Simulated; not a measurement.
One change: `CCN(C)BCl` becomes `CC[N](C)[AlH2]`.

PBE0-D4/def2-TZVP geometries, multiplicity 1. Each molecule was computed in one conformer, which needn't be the lowest.

| property | `CCN(C)BCl` |
| --- | --- |
| HOMO–LUMO gap (PBE0/def2-TZVPP) / eV | 7.60 |
| HOMO energy (B3LYP/def2-TZVPP) / eV | -7.16 |
| HOMO energy (ωB97M-V/def2-TZVPP) / eV | -9.64 |
| LUMO energy (PBE0/def2-TZVPP) / eV | 0.22 |
| HOMO–LUMO gap (PBE/def2-TZVPP) / eV | 5.42 |
| LUMO energy (ωB97M-V/def2-TZVPP) / eV | 2.05 |

Problem. What does the change do to each property? (Estimate.)

Solution. The program gave:
```
                             property  `CC[N](C)[AlH2]`  shift
 HOMO–LUMO gap (PBE0/def2-TZVPP) / eV              5.74  -1.86
  HOMO energy (B3LYP/def2-TZVPP) / eV             -6.27   0.89
HOMO energy (ωB97M-V/def2-TZVPP) / eV             -8.75   0.89
   LUMO energy (PBE0/def2-TZVPP) / eV             -0.73  -0.95
  HOMO–LUMO gap (PBE/def2-TZVPP) / eV              3.82  -1.60
LUMO energy (ωB97M-V/def2-TZVPP) / eV              0.84  -1.21
```

With PBE0 the HOMO rises by 0.92 eV and the LUMO falls by 0.95 eV, so the gap narrows by about 1.87 eV. PBE moves the HOMO by 0.84 eV and ωB97M-V by 0.89 eV.

B3LYP here is the variant with VWN-RPA as its local correlation; programs differ in this.

Positive LUMOs are unbound, so they and the gaps depend on the basis.

Wall-clock times of runs on species here (15 atoms): B97M-V/def2-TZVPP single point, 7.5 s; PBE0-D4/def2-TZVP vibrational analysis, 3 min. They ran on 4 threads (processor not recorded). The program was a development build.
